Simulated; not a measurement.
Species: Si29H27(OH)9 nanodot, groups spread as far apart as possible, charge 0, multiplicity 1, gas phase. Level: PBE-D3(BJ)/def2-SVP.  1 Ha = 27.2114 eV.

| state (all at the geometry of the parent) | total energy (Ha) |
|---|---|
| parent, N electrons | -9086.75258 |
| N − 1 electrons | -9086.49545 |
| N + 1 electrons | -9086.81189 |

The Kohn–Sham HOMO–LUMO gap of the parent is 2.64 eV, and the atom farthest from the centroid lies 6.2 Å from it.

Work out the vertical ionisation energy, the vertical electron affinity and the fundamental gap. Read what the fundamental gap exceeds the Kohn–Sham gap by as a charging energy e²/C, and give C and the radius of a conducting sphere of that capacitance.

IE = E(N − 1) − E(N) = 0.25713 Ha = 7.00 eV. EA = E(N) − E(N + 1) = 0.05931 Ha = 1.61 eV. Both are measured against an electron at rest far away. Fundamental gap IE − EA = 5.39 eV. The basis has no diffuse functions, which puts the anion too high, so the affinity is too small and the gap too large. Charging energy U = 5.39 − 2.64 = 2.75 eV. C = e²/U = 0.1602 aF·eV / 2.75 eV = 0.058 aF. A sphere has C = 4πε₀R, so R = 14.40 eV·Å / U = 5.2 Å, against 6.2 Å to the farthest nucleus. The reading is a model: it holds as far as a semilocal functional adds the electron as a classical charge, and a dielectric around the species lowers U.
